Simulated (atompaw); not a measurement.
**Reading a pseudo-wave (francium (Fr))**

Columns: radius, all-electron u(r) and pseudo u(r) of the 7p shell (level -1.26 eV) of francium in the configuration [Xe] 4f14 5d10 6s2 6p6 6d0 7s0 7p1; PBEsol, scalar-relativistic, PAW (atompaw) scheme, atompaw 4.2.0.5.

| r (bohr) | all-electron | pseudo |
| --- | --- | --- |
| 0.115 | 0.0380 | -0.0017 |
| 0.231 | -0.0366 | -0.0067 |
| 0.346 | -0.0421 | -0.0147 |
| 0.462 | 0.0206 | -0.0254 |
| 0.577 | 0.0698 | -0.0382 |
| 0.692 | 0.0814 | -0.0526 |
| 0.808 | 0.0617 | -0.0680 |
| 0.923 | 0.0249 | -0.0834 |
| 1.038 | -0.0172 | -0.0983 |
| 1.154 | -0.0575 | -0.1119 |
| 1.269 | -0.0908 | -0.1234 |
| 1.385 | -0.1163 | -0.1324 |
| 1.500 | -0.1331 | -0.1383 |
| 1.615 | -0.1420 | -0.1407 |
| 1.731 | -0.1440 | -0.1396 |
| 1.846 | -0.1401 | -0.1348 |
| 1.962 | -0.1311 | -0.1263 |
| 2.077 | -0.1184 | -0.1147 |
| 2.192 | -0.1025 | -0.1000 |
| 2.308 | -0.0843 | -0.0828 |
| 2.423 | -0.0645 | -0.0637 |
| 2.538 | -0.0435 | -0.0433 |
| 2.654 | -0.0218 | -0.0217 |
| 2.769 | 0.0001 | 0.0001 |
| 2.885 | 0.0222 | 0.0222 |
| 3.000 | 0.0439 | 0.0439 |

Q: How many radial nodes do the two functions have?

A: The all-electron 7p function has n − l − 1 = 5 (the table is too coarse to show those close to the nucleus); the pseudo-wave has 1, since 1 lower shell of the same l stays in the valence.

Q: Is the pseudo-wave norm-conserving?

A: No, it belongs to a PAW set: the norm inside the radius is not constrained, and the difference is carried by the augmentation charge.

Cost: the atompaw run behind this took 11 s of wall time on one thread (processor not recorded).
